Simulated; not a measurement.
Reactions of ClFH4Si2, SMILES `F[SiH]([SiH3])Cl`.

Isolated molecules relaxed with PBE0-D4/def2-TZVP; ΔE leaves out vibrations. CBS: MP2 limit from def2 TZ/QZ plus the TZ coupled-cluster correction, frozen cores. This one scheme is used for every species. DFT in def2-TZVPP. Open shells (•) are unrestricted, without spin–orbit coupling. def2 core potentials past Kr. For Ge, In, Sb, Se outer-core shells are correlated without core-valence functions, which leaves a few kJ/mol of doubt a bond. Scalar relativity is left out up to krypton. Each species was taken in one conformer, which may not be the lowest.

```tsv
reaction	CCSD(T)/CBS(def2) (kJ/mol)
`F[SiH]([SiH3])Cl` + `CBC=[Se]` → `CB[SiH]([SiH3])Cl` + `FC=[Se]`	232
`F[SiH]([SiH3])Cl` + `[AlH2][SiH2]Cl` → `F[Si]([SiH3])(Cl)Cl` + `[AlH2][SiH3]`	-17
`F[SiH]([SiH3])Cl` + `N=C=O` → `O=C=N[SiH](F)Cl` + SiH₄	?
`F[SiH]([SiH3])Cl` + `[OH][SbH2]` → `[SiH3][O][SbH2]` + `F[SiH2]Cl`	-105
`F[SiH]([SiH3])Cl` + `CN[SiH2]Cl` → `CN([SiH3])[SiH2]Cl` + `F[SiH2]Cl`	-58
`F[SiH]([SiH3])Cl` + `[NH2][GeH3]` → `F[SiH](Cl)[NH][GeH3]` + SiH₄	-98
`F[SiH]([SiH3])Cl` + `[OH][In]([OH])[O][SiH3]` → `F[Si]([SiH3])([SiH3])Cl` + `[OH][In]([OH])[OH]`	103
`F[SiH]([SiH3])Cl` + `BC[SiH2]BO` → `OB[Si](F)([SiH3])Cl` + `BC[SiH3]`	-2
`F[SiH]([SiH3])Cl` + `CC#[C][GeH3]` → `F[SiH](Cl)C#[C][GeH3]` + `C[SiH3]`	?
`F[SiH]([SiH3])Cl` + `[SiH3]`• → `F[Si]([SiH3])Cl`• + SiH₄	?
```

Question: Fill in the missing values. (An estimate is asked.)

Answer: Computed: `F[SiH]([SiH3])Cl` + `N=C=O` → `O=C=N[SiH](F)Cl` + SiH₄: -110.9 kJ/mol; `F[SiH]([SiH3])Cl` + `CC#[C][GeH3]` → `F[SiH](Cl)C#[C][GeH3]` + `C[SiH3]`: -65.9 kJ/mol; `F[SiH]([SiH3])Cl` + `[SiH3]`• → `F[Si]([SiH3])Cl`• + SiH₄: -6.2 kJ/mol.

Largest T1 diagnostic: 0.018, for `CBC=[Se]`.

Wall times of runs on species here (4 to 13 atoms): PBE0-D4/def2-TZVPP single point (28 runs), 0.45 to 13 s each on 2 to 4 threads; PBE0-D4/def2-TZVP vibrational analysis (23 runs), 9 s to 4.6 min each on 2 to 4 threads, plus one NVIDIA H100 GPU for one of the runs. They ran on various AMD EPYC and Arm Neoverse processors (where recorded). Some hosts and some GPUs were shared with other jobs. The program was a development build.
